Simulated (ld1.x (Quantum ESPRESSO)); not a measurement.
# How hard is this V (Z = 23) TM potential?

* Element: vanadium (V)
* Generator: ld1.x (Quantum ESPRESSO) 7.5
* Type: norm-conserving Troullier–Martins (Kleinman–Bylander form)
* Functional: PBE
* Relativity: scalar-relativistic
* Frozen core: [Ne]
* Valence charge: 13
* Reference configuration: 3s2 3p6 3d3 4s2 4p0
* Partial waves: 3s (bound): rc 1.00 bohr; 3p (bound): rc 1.60 bohr; 4f channel at 0.35 Ry: rc 1.65 bohr; 3d (bound): rc 1.90 bohr
* Local potential: the d channel
* Core correction: Bessel-smoothed model core inside 0.65 bohr

Occupied shells without a wave of their own: 4s. They enter only through the test configuration that unscreens the potential, and ld1.x also counts them in the model core charge.

The pseudo-atom Hamiltonian at the reference potential is diagonalised in spherical Bessel functions j_l(qr) that vanish at 20 bohr, with q² up to the cutoff. All-electron valence levels (Ry): 3s -5.1622, 4s -0.3456, 3p -3.2370, 4p -0.1061, 3d -0.3796.

Question: How do the lowest levels (Ry) of each channel move with the cutoff, and are there ghosts?

Answer:

| cutoff (Ry) | s #1 | s #2 | s #3 | p #1 | p #2 | f #1 | d #1 | Σ f·Δε (mRy) |
| --- | --- | --- | --- | --- | --- | --- | --- | --- |
| 8 | -4.7117 | -0.2995 | 0.0076 | -1.6057 | -0.0421 | 0.1065 | 0.0437 | 12023.5 |
| 18 | -4.8339 | -0.3261 | 0.0040 | -2.8845 | -0.0836 | 0.1065 | 0.0348 | 4026.3 |
| 30 | -4.9394 | -0.3270 | 0.0038 | -3.1987 | -0.0946 | 0.1065 | -0.1070 | 1502.6 |
| 50 | -5.1247 | -0.3290 | 0.0037 | -3.2364 | -0.0978 | 0.1065 | -0.3650 | 127.7 |
| 80 | -5.1437 | -0.3303 | 0.0035 | -3.2368 | -0.0980 | 0.1065 | -0.3794 | 41.7 |
| 120 | -5.1562 | -0.3314 | 0.0034 | -3.2370 | -0.0980 | 0.1065 | -0.3795 | 13.4 |
| 180 | -5.1615 | -0.3318 | 0.0033 | -3.2370 | -0.0980 | 0.1065 | -0.3796 | 1.7 |
| 300 | -5.1622 | -0.3319 | 0.0033 | -3.2370 | -0.0980 | 0.1065 | -0.3796 | 0.1 |
| 400 | -5.1623 | -0.3319 | 0.0033 | -3.2370 | -0.0980 | 0.1065 | -0.3796 | 0.0 |

Result: no extra level below or beside the all-electron valence levels (s, p, f, d tested); 10 mRy is reached at 140 Ry and 1 mRy at 230 Ry.

ld1.x takes every shell without a wave as core, so the model core holds the 4s electrons as well and exchange and correlation see them twice. This cancels in the reference configuration, but the file is broken for other ones, and its errors say nothing about a proper core correction.

The run behind this took 2.5 s on one thread (processor not recorded).
